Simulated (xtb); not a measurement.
xtb input:

```bash
xtb mol.xyz --gfn 1 --sp --chrg 0 --uhf 0
```
mol.xyz:
```
9

O      0.70867921     1.19788688    -0.85888231
Si    -0.00000000    -0.00000000    -0.00000000
O     -1.03597834     0.72490860     1.03734971
O     -0.67921799    -1.01192317    -1.09064772
O      1.00651712    -0.91087231     0.91218032
H      0.91158856     2.01234190    -0.39203975
H     -1.32766227     0.21337867     1.79610446
H     -1.07502722    -0.61543578    -1.87076563
H      1.49110092    -1.61028478     0.46670092
```

Predict the final energy.

-23.07288 Eh (GFN1-xTB).
